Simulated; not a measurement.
Geometry (Å), basis def2-TZVPD:
```xyz
4

Si     0.10726    -0.16237     0.52794
F     -0.37054     1.41779     0.20038
F      1.30400    -0.24843    -0.65226
F     -1.10030    -0.91678    -0.36936
```

Output of a run of the program:

```
WARN dft: RAYON_NUM_THREADS=1 ignored (pool sized by the plan → 1); use --threads N
Functional definition: HSE06
integrals: 0.09 GiB planned
887 factors; their error is unknown
integrals: 0.12 GiB planned
56 factors; integrals over basis functions are off by at most 2.0e-5 eV
mean field: 0.68 GiB planned
mean field evaluation 1: about -16026.5278 eV, gradient 1.0e1 eV
mean field evaluation 2: about -16026.6397 eV, gradient 7.5e0 eV
mean field evaluation 4: about -16026.7331 eV, gradient 5.5e-1 eV
mean field evaluation 8: about -16026.7658 eV, gradient 3.3e-3 eV
mean field -16026.76582090 eV, -588.9727805860 hartree, gradient 4.8e-5 eV, S^2 0.000000; 0 other end points of the search recorded, 0 dependent functions left out
the calculation of the forces begins
reference -16026.76586520 eV, -588.9727822139 hartree; 21, 21 occupied and 142, 142 virtual orbitals, 887 factors
Total energy: -16026.76586520 eV, -588.9727822139 hartree
Atom 0 at     0.107256    -0.162368     0.527942 Å, force    -0.108105     0.163877    -0.532558 eV/Å
Atom 1 at    -0.370541     1.417787     0.200380 Å, force     0.092203    -0.292226     0.093060 eV/Å
Atom 2 at     1.303997    -0.248432    -0.652263 Å, force    -0.206188     0.004682     0.244995 eV/Å
Atom 3 at    -1.100299    -0.916782    -0.369360 Å, force     0.222090     0.123668     0.194502 eV/Å
Dipole moment:    -0.036118     0.054678    -0.177784 e Å
```

Problem. Write an input that produces this run.

Solution. This is not unique; one that fits is 
Input:
```yaml
crystal:
  periodic: [false, false, false]
  atoms:
    - {symbol: Si, position_ang: [0.10725614, -0.16236848, 0.52794214]}
    - {symbol: F, position_ang: [-0.37054100, 1.41778715, 0.20037954]}
    - {symbol: F, position_ang: [1.30399675, -0.24843199, -0.65226300]}
    - {symbol: F, position_ang: [-1.10029864, -0.91678197, -0.36935988]}
basis:
  gaussian:
    orbitals: def2-TZVPD
hamiltonian:
  xc: {name: HSE06}
total_charge: -1
output: {forces: true}
```
